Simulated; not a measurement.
The uranium ion U41+, configuration [Kr] 4d10 4f5. All-electron calculation, scalar-relativistic Kohn-Sham, PBEsol, spin-polarised, spherical densities, finite nucleus; open shells are filled with parallel spins first (spin-orbit coupling, left out, can overturn this in heavy ions); Fermi nuclear charge, rms radius 5.8571 fm. Program: a radial shooting solver on a logarithmic mesh with Libxc functionals.

Unscreened Slater integrals over Kohn-Sham orbitals (eV). They are taken over the spin-up orbitals.

integral    value
F0(4f,4f)  79.922
F2(4f,4f)  42.679
F4(4f,4f)  27.943
F6(4f,4f)  20.475
F0(4f,4d)  76.210
F2(4f,4d)  38.023
F4(4f,4d)  24.704
G1(4f,4d)  39.078
G3(4f,4d)  26.959
G5(4f,4d)  19.808
F0(4f,4p)  76.552
F2(4f,4p)  38.708
G2(4f,4p)  30.839
G4(4f,4p)  22.612
F0(4f,4s)  79.069
G3(4f,4s)  28.258
F0(4d,4d)  74.234
F2(4d,4d)  37.846
F4(4d,4d)  25.730
F0(4d,4p)  74.458
F2(4d,4p)  38.169
G1(4d,4p)  47.672
G3(4d,4p)  30.450
F0(4d,4s)  76.549
G2(4d,4s)  38.191
F0(4p,4p)  74.877
F2(4p,4p)  38.996
F0(4p,4s)  76.952
G1(4p,4s)  51.567
F0(4s,4s)  79.305

Derived for the open shells (J is the average intra-shell exchange parameter used in DFT+U). 4f: F4/F2 = 0.655, F6/F2 = 0.480, J = (286 F2 + 195 F4 + 250 F6)/6435 = 3.539 eV.

Timing: the calculation behind this needed 0.21 s on one thread (processor not recorded).
